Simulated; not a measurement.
One change: `[CH3][Ga]([F])[SiH3]` becomes `[CH3][Ga]([F])[I]`.

PBE0-D4/def2-TZVP geometries, multiplicity 1.

Elements past krypton have def2 core potentials. Scalar relativity is left out up to krypton.

```csv
property,`[CH3][Ga]([F])[SiH3]`
LUMO energy (ωB97M-V/def2-TZVPP) / eV,0.20
HOMO energy (ωB97M-V/def2-TZVPP) / eV,-9.73
HOMO energy (PBE/def2-TZVPP) / eV,-6.53
size of the dipole moment (ωB97M-V/def2-TZVPP) / D,2.46
LUMO energy (PBE/def2-TZVPP) / eV,-2.29
HOMO energy (PBE0/def2-TZVPP) / eV,-7.69
```

Question: What does the change do to each property? (An estimate is asked.)

Answer: Computed: 
```tsv
property	`[CH3][Ga]([F])[I]`	shift
LUMO energy (ωB97M-V/def2-TZVPP) / eV	0.52	0.32
HOMO energy (ωB97M-V/def2-TZVPP) / eV	-9.94	-0.21
HOMO energy (PBE/def2-TZVPP) / eV	-6.65	-0.12
size of the dipole moment (ωB97M-V/def2-TZVPP) / D	2.78	0.32
LUMO energy (PBE/def2-TZVPP) / eV	-1.96	0.33
HOMO energy (PBE0/def2-TZVPP) / eV	-7.81	-0.12
```

With PBE0 the HOMO falls by 0.12 eV and the LUMO rises by 0.34 eV, so the gap widens by about 0.46 eV. PBE moves the HOMO by -0.12 eV and ωB97M-V by -0.21 eV. Dipoles are sizes alone; their direction can turn.

Spin–orbit coupling is left out; it splits and shifts lone-pair levels of the heavy atoms by tenths of an eV.

Positive LUMOs are unbound, so they and the gaps depend on the basis.

Wall-clock times of runs on species here (7 to 10 atoms): PBE0-D4/def2-TZVPP single point (2 runs), 2.5 to 3.2 s each; B97M-V/def2-TZVPP single point (2 runs), 5.5 to 9.5 s each; PBE0-D4/def2-TZVP relaxation (2 runs), 19 to 22 s each; PBE0-D4/def2-TZVP vibrational analysis (2 runs), 82 s to 2.2 min each. They ran on 4 threads of AMD EPYC 7B13 (where recorded). Some hosts were shared, so the times are rough. The program was a development build.
